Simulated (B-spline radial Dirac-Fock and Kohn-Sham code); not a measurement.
# Auger parameter of americium: the M5 level and its strongest M5-NN line

Calculated with a radial atomic solver, using Dirac-Fock energy differences between relaxed states, corrected for Breit and QED terms. The modified Auger parameter α′ is the binding energy plus the kinetic energy of the Auger electron; it does not depend on the energy zero. For free ions it tends to fall with charge, since less charge screens the final holes.

```csv
species,configuration,binding 3d5/2 (eV),Auger line,kinetic (eV),α′ (eV)
Am,[Rn] 5f7 7s2,3897.6,N6N7 J=6,2936.9,6834.5
Am⁺,[Rn] 5f7 7s1,3904.4,N6N7 J=6,2928.9,6833.3
Am²⁺,[Rn] 5f7,3912.1,N6N7 J=6,2920.1,6832.3
Am³⁺,[Rn] 5f6,3928.8,N6N7 J=6,2901.6,6830.4
Am³⁺,[Rn] 5f5 6d1,3935.3,N6N7 J=6,2894.6,6829.9
Am⁴⁺,[Rn] 5f5,3947.2,N6N7 J=6,2881.7,6828.9
Am⁵⁺,[Rn] 5f4,3967.3,N6N7 J=6,2860.5,6827.8
Am⁶⁺,[Rn] 5f3,3988.7,N6N7 J=6,2838.3,6827.0
Am⁷⁺,[Xe] 4f14 5d10 5f3 6s2 6p5,4006.1,N6N7 J=6,2820.4,6826.5
```
